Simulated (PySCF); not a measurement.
Input of a run (PBE0-D3(BJ)/def2-SVP geometry optimisation, gas phase (PySCF 2.14.0)), started from GFN2-xTB:
```
{"job": {"xc": "PBE0", "basis": "def2-SVP", "d3": "d3bj", "grid": 1, "shake": 0.01, "kind": "geom"}, "charge": 0, "multiplicity": 1}
B      2.079520    -1.027830    -0.161120
C      1.409810     0.333200    -0.092680
C      1.230420     1.660110    -0.057670
C      0.071140     0.936470     0.017940
C     -1.250520     0.699670     0.113720
C     -1.856840    -0.661480     0.104750
H      2.021470    -1.610090    -1.165630
H      2.575670    -1.459820     0.780510
H      1.721850     2.615260    -0.115740
H     -1.934930     1.533780     0.251060
H     -2.541620    -0.780710    -0.729570
H     -1.067130    -1.420370     0.035420
H     -2.453020    -0.835070     1.008680
```

Output (energies in Eh, forces in Eh/bohr):
```
step   0  E = -219.02958782  max force = 0.051006
step   1  E = -219.03194882  max force = 0.015853
step   2  E = -219.03297547  max force = 0.013989
step   3  E = -219.03389305  max force = 0.010541
step   4  E = -219.03451904  max force = 0.005052
step   5  E = -219.03475394  max force = 0.003815
step   6  E = -219.03483992  max force = 0.002144
step   7  E = -219.03490426  max force = 0.001730
step   8  E = -219.03493099  max force = 0.001406
step   9  E = -219.03495301  max force = 0.000970
step  10  E = -219.03496549  max force = 0.000759
step  11  E = -219.03497541  max force = 0.000569
step  12  E = -219.03498103  max force = 0.000410
optimisation converged
```

Q: Summarise the run.

A: The energy falls by 0.147 eV over 13 energy and gradient evaluations, the largest force component goes from 0.0510 to 4.1e-04 Eh/bohr, and the atoms move by 0.055 Å rms after alignment. The bond that changes most is B1–H8 (three-coordinate boron to B–H hydrogen), which lengthens by 0.059 Å. Bonds longer at the end by more than 0.005 Å: 9 of 13; shorter: 3. Among the angles that change most is H7–B1–H8, from 122.8° to 120.1°. The energy never rose by more than 1e-6 Eh on the way. The first step brought 44 % of the lowering.

Q: What are the final bond lengths?

A: B1–C2 1.508 Å, C2=C3 1.332 Å, C3–C4 1.406 Å, C4=C5 1.331 Å, C5–C6 1.496 Å, C2–C4 1.490 Å, B1–H7 1.208 Å, B1–H8 1.207 Å, C3–H9 1.089 Å, C5–H10 1.096 Å, C6–H11 1.104 Å, C6–H12 1.102 Å, C6–H13 1.104 Å. Numbering counts from 1 in the input's order; the species is `C1=C(C/1=C\C)B`.

The run used 119 basis functions and 87 SCF cycles in all.

Not checked by PBE0-D3(BJ)/def2-SVP frequencies. The numbers are those of one conformer.

The PBE0-D3(BJ)/def2-SVP geometry optimisation behind this (13 atoms in its input) needed 64 s on one thread of Arm Neoverse V1, with a peak memory of 0.51 GiB. The host was shared with other jobs.
